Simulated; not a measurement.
Reactions of `CO[Si](O)(O)O[SiH3]`.

Computed with an electronic-structure code on PBE0-D4/def2-TZVP structures; ΔE is electronic, products minus reactants. CCSD(T)/CBS is the MP2 limit (def2-TZVPP, def2-QZVPP) plus CCSD(T) − MP2 in def2-TZVPP, frozen cores. This one scheme is used for every species. Functionals use def2-TZVPP. def2 core potentials past Kr. For Br, Ge, In outer-core shells are correlated without core-valence functions, which leaves a few kJ/mol of doubt a bond. Scalar relativity is left out up to krypton. Each species was taken in one conformer, which may not be the lowest.

| reaction | CCSD(T)/CBS(def2) (kJ/mol) |
| --- | --- |
| `CO[Si](O)(O)O[SiH3]` + `N=CS` → `[SiH3]/N=C\S` + `CO[Si](O)(O)O` | 74 |
| `CO[Si](O)(O)O[SiH3]` + `C[O][In]([OH])[OH]` → `C[O][In]([OH])[O][SiH3]` + `CO[Si](O)(O)O` | 9 |
| `CO[Si](O)(O)O[SiH3]` + `[OH][AlH][SiH3]` → `[SiH3][O][AlH][SiH3]` + `CO[Si](O)(O)O` | 4 |
| `CO[Si](O)(O)O[SiH3]` + `OB(O)Br` → `OB(Br)O[SiH3]` + `CO[Si](O)(O)O` | ? |
| `CO[Si](O)(O)O[SiH3]` + `[OH][GeH2][SiH3]` → `[SiH3][O][GeH2][SiH3]` + `CO[Si](O)(O)O` | ? |
| `CO[Si](O)(O)O[SiH3]` + `S[CH2][GeH3]` → `[SiH3]S[CH2][GeH3]` + `CO[Si](O)(O)O` | 55 |

**Question.** Fill in the missing values. (Best estimate.)

**Answer.** Computed: `CO[Si](O)(O)O[SiH3]` + `OB(O)Br` → `OB(Br)O[SiH3]` + `CO[Si](O)(O)O`: +19.9 kJ/mol; `CO[Si](O)(O)O[SiH3]` + `[OH][GeH2][SiH3]` → `[SiH3][O][GeH2][SiH3]` + `CO[Si](O)(O)O`: +7.6 kJ/mol.

Largest T1 diagnostic: 0.017, for `C[O][In]([OH])[OH]`.

Wall-clock times of runs on species here (6 to 15 atoms): PBE0-D4/def2-TZVPP single point (14 runs), 1 to 12 s each on 2 to 4 threads, plus one NVIDIA H100 GPU for one of the runs; PBE0-D4/def2-TZVP vibrational analysis (8 runs), 32 s to 3.5 min each on 2 to 4 threads, plus one NVIDIA H100 GPU for one of the runs. They ran on various AMD EPYC and Arm Neoverse processors (where recorded). Some hosts and some GPUs were shared, so the times are rough. The program was a development build.
